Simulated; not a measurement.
Reactions of ClFGeH5NSi, SMILES `F[SiH](Cl)[NH][GeH3]`.

Gas-phase electronic energies from the program, PBE0-D4/def2-TZVP geometries. CCSD(T)/CBS is the MP2 limit (def2-TZVPP, def2-QZVPP) plus CCSD(T) − MP2 in def2-TZVPP, frozen cores. DFT in def2-TZVPP. For Ga, Ge outer-core shells are correlated without core-valence functions, which leaves a few kJ/mol of doubt a bond. Scalar relativity is left out up to krypton. Each species was taken in one conformer, which may not be the lowest.

| reaction | ωB97X-V (kJ/mol) | MP2/CBS(def2) (kJ/mol) | B2PLYP (kJ/mol) | CCSD(T)/CBS(def2) (kJ/mol) |
| --- | --- | --- | --- | --- |
| `F[SiH](Cl)[NH][GeH3]` + `C[SiH2]F` → `F[SiH2][CH2][GeH3]` + `N[SiH](F)Cl` | 21 | 18 | 23 | 18 |
| `F[SiH](Cl)[NH][GeH3]` + `C[O][AlH2]` → `C[O][AlH][GeH3]` + `N[SiH](F)Cl` | -18 | -15 | -19 | -21 |
| `F[SiH](Cl)[NH][GeH3]` + `[NH2][GaH][CH2]Cl` → `F[SiH](Cl)[NH][GeH2][Cl]` + `[CH3][GaH][NH2]` | -157 | -164 | -158 | -157 |
| `F[SiH](Cl)[NH][GeH3]` + `S[SiH2]Cl` → `Cl[SiH2][S][GeH3]` + `N[SiH](F)Cl` | -35 | -41 | -35 | -37 |
| `F[SiH](Cl)[NH][GeH3]` + `CNB[SiH3]` → `Cl[SiH2][NH][GeH3]` + `CNB(F)[SiH3]` | 27 | 35 | 30 | 33 |

Largest T1 diagnostic: 0.014, for `CNB[SiH3]`.

Wall times of runs on species here: PBE0-D4/def2-TZVP vibrational analysis (10 runs), 27 s to 3.5 min each. They ran on 2 to 4 threads of various AMD EPYC and Arm Neoverse processors (where recorded). Some shared hosts; development build.
